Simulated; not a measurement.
Problem. The rutherfordium ion Rf7+, 97 electrons, occupied as [Rn] 5f11. Method: Dirac Kohn-Sham, BP86, spin-unpolarised, spherical densities, point nucleus; open shells are shared between the two j in proportion to 2j + 1; computed with a radial shooting solver on a logarithmic mesh with Libxc functionals. Some entries of the table are withheld. Estimate them.

orbital,occ.,eigenvalue (eV),<1/r> (bohr^-1),<r^2> (bohr^2)
1s1/2,2,-157904.4,158.3,0.0001798
2s1/2,2,-31062.31,41.25,0.002595
2p1/2,2,-30040.15,40.99,0.001733
2p3/2,4,-22827.79,26.31,0.002888
3s1/2,2,-8212.778,14.67,0.01696
3p1/2,2,-7754.245,14.52,0.01505
3p3/2,4,-6039.519,10.61,0.02105
3d3/2,4,-5362.330,10.51,0.01555
3d5/2,6,-5044.960,9.847,0.01710
4s1/2,2,-2314.759,6.269,0.07691
4p1/2,2,-2102.249,6.136,0.07564
4p3/2,4,-1628.456,4.803,0.1007
4d3/2,4,-1306.886,4.633,0.09708
4d5/2,6,-1225.197,4.397,0.1045
4f5/2,6,-801.8191,4.169,0.09249
4f7/2,8,-778.5959,4.081,0.09584
5s1/2,2,-627.9478,2.866,0.3072
5p1/2,2,(1),2.746,0.3249
5p3/2,4,(2),2.233,0.4308
5d3/2,4,-282.7853,2.024,0.5045
5d5/2,6,-263.9261,1.929,0.5446
6s1/2,2,-172.0300,1.256,1.331
6p1/2,2,-142.2445,1.150,1.548
5f5/2,4.71429,-118.1831,(3),0.8586
6p3/2,4,-116.6337,0.9513,2.085
5f7/2,6.28571,-114.7624,(4),0.8964

Solution. 
(1) 5p1/2 eigenvalue (eV): -538.5037
(2) 5p3/2 eigenvalue (eV): -410.6844
(3) 5f5/2 <1/r> (bohr^-1): 1.517
(4) 5f7/2 <1/r> (bohr^-1): 1.482

Cost: the calculation behind this took 0.2 s (wall time) on one thread of Arm Neoverse V2. The host was shared, so the time is rough.
